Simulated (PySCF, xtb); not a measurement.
Ga(H)2(Cl)(MeCN) (C₂H₅ClGaN), SMILES CC#N.[Cl][GaH2] (of its parts, which are bonded in the computed structure), neutral, multiplicity 1.

Harmonic wavenumbers (cm⁻¹) from xtb with GFN2-xTB at its own minimum, in rising order: 23, 30, 38, 121, 195, 350, 372, 374, 392, 455, 544, 707, 983, 985, 1012, 1354, 1386, 1388, 1727, 1744, 2370, 3009, 3013, 3015.

Problem. What does PBE-D3(BJ)/def2-SVP run with PySCF give at its own minimum? (An estimate is asked for; the answer gives what the named calculation found.)

Solution. 15, 34, 74, 161, 201, 365, 375, 387, 475, 501, 655, 715, 962, 991, 995, 1328, 1379, 1380, 1919, 1919, 2346, 2987, 3088, 3089. Paired by order, the mean absolute difference is 42 cm⁻¹ and the zero-point energies are 36.6 and 37.7 kcal/mol.
